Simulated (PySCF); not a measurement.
Isomers of C8H11ClSi, one GFN2-xTB conformer each. Single-point energies are computed at PBE0/pcSseg-1 (PySCF, gas phase, no added dispersion term), electronic only.

**Question.** Rank them by PBE0/pcSseg-1 energy, lowest first (kcal/mol).
A. `[CH3:1][c:2]1[cH:3][c:4]([Cl:5])[cH:6][cH:7][c:8]1[CH2:9][SiH3:10]` with C7–C8–C9–Si10 -87°
B. `[CH3:1][C:2]#[C:3][C:4]1=[CH:5][CH2:6][Si@H:7]([Cl:8])[CH2:9][CH2:10]1` with C4–C5–C6–Si7 -48°, C5–C6–Si7–Cl8 155°, C6–Si7–C9–C10 11°, Si7–C9–C10–C4 -55°
C. `[CH3:1][CH2:2][C:3]1=[C:4]([Cl:5])[SiH2:6][CH:7]=[CH:8][CH:9]=[CH:10]1` with C1–C2–C3–C4 -105°
D. `[CH3:1][C:2]1=[C:3]([Cl:4])[CH:5]=[CH:6][Si@H:7]1[CH:8]1[CH2:9][CH2:10]1` with C6–Si7–C8–C9 -41°
E. `[CH:1]#[C:2][C@@:3]1([CH2:4][Cl:5])[CH:6]=[CH:7][SiH2:8][CH2:9][CH2:10]1` with C2–C3–C4–Cl5 175°, C2–C3–C6–C7 95°, C6–C7–Si8–C9 -2°, C7–Si8–C9–C10 32°, Si8–C9–C10–C3 -63°
F. `[CH2:1]=[C:2]1[CH2:3][SiH2:4][C@H:5]1[C:6]#[C:7][CH2:8][CH2:9][Cl:10]` with C7–C8–C9–Cl10 180°, C1–C2–C3–Si4 165°, C2–C3–Si4–C5 9°, C3–Si4–C5–C6 -127°, C1–C2–C5–Si4 -165°

**Answer.** A (0.0), B (6.6), C (30.7), D (33.4), E (57.0), F (70.4).

As drawn, the lowest has an aromatic ring, which the highest lacks; the highest has a four-membered ring, a C≡C bond and a C=C bond outside aromatic rings, which the lowest lacks. GFN2-xTB itself gives, in the same order: 0.0, 23.1, 44.2, 52.9, 64.5, 73.8. Both levels put the same isomer lowest; measured from each level's own lowest isomer, the values differ by up to 19.5 kcal/mol (CC1=C(Cl)C=C[Si@H]1C1CC1: 52.9 against 33.4).

**Question.** Which frontier levels, dipoles and rotational constants go with these structures?

**Answer.** 
| SMILES | HOMO (eV, PBE0/pcSseg-1) | LUMO (eV) | dipole (D) | A, B, C (MHz) |
| --- | --- | --- | --- | --- |
| Cc1cc(Cl)ccc1C[SiH3] | -6.68 | -0.43 | 2.36 | 2120, 492.8, 435.0 |
| CC#CC1=CC[Si@H](Cl)CC1 | -6.37 | -0.61 | 2.11 | 3311, 388.3, 365.2 |
| CCC1=C(Cl)[SiH2]C=CC=C1 | -6.62 | -1.54 | 2.00 | 1187, 931.6, 590.8 |
| CC1=C(Cl)C=C[Si@H]1C1CC1 | -6.47 | -1.52 | 2.21 | 1871, 585.2, 534.1 |
| C#C[C@@]1(CCl)C=C[SiH2]CC1 | -7.59 | -0.47 | 1.72 | 1296, 771.9, 616.0 |
| C=C1C[SiH2][C@H]1C#CCCCl | -6.94 | -0.15 | 2.96 | 2215, 316.4, 292.6 |

Time and hardware: 6 timed runs behind this (PBE0/pcSseg-1 NMR shielding; inputs of 21 atoms) took 97 s to 3.8 min of wall time each (median 2.2 min), on one thread of various Arm Neoverse and Intel Xeon processors. The hosts were shared, so the times are rough.
